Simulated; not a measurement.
The numbers below are computed, except where a source is named.
Ne4+, 6 electrons, occupied as [He] 2s2 2p2 (the NIST ground configuration).

Code: a radial shooting solver on a logarithmic mesh with Libxc functionals. Model: scalar-relativistic Kohn-Sham, r2SCAN, spin-polarised, spherical densities, finite nucleus; open shells are filled with parallel spins first; meta-GGA in the generalised Kohn-Sham scheme; Fermi nuclear charge, rms radius 3.0055 fm.

Energy parts (eV):
| part | energy |
|---|---|
| total | -3287.328 |
| kinetic | 3290.522 |
| electron-nucleus | -7287.349 |
| Hartree | 972.159 |
| exchange-correlation | -262.659 |

Orbitals (lengths in bohr, moments of r in powers of bohr; <r^-3> diverges for s and p1/2):
| orbital | occ. | eigenvalue (eV) | <r^-3> |
|---|---|---|---|
| 1s up | 1 | -960.9552 | - |
| 1s down | 1 | -957.2486 | - |
| 2s up | 1 | -136.0961 | - |
| 2s down | 1 | -127.4851 | - |
| 2p up | 2 | -113.0290 | 18.74 |
| 2p down | 0 | -103.4429 | 17.59 |

The highest occupied level is 2p up at -113.03 eV. Summed over all electrons, <r^2> = 2.652 bohr^2, which gives a Langevin (diamagnetic) susceptibility term of -2.1 x 10^-6 cm^3/mol. Spin moment in Bohr magnetons: 2. For comparison, the ionisation energy in NIST's Atomic Spectra Database is 126.25 eV (measured). In exact Kohn-Sham theory the highest level is minus the ionisation energy, but local and semilocal functionals leave it too shallow, through self-interaction and a potential that decays too fast; potentials with the right tail come closer. The electron density at the nucleus is 661.2 e/bohr^3 (large components only). The spin density at the nucleus is 0.014 e/bohr^3 (1s -1.873, 2s 1.887). The density falls to 0.001 e/bohr^3 at r = 1.99 bohr.

The calculation behind this took 0.1 s of wall time on one thread (processor not recorded).
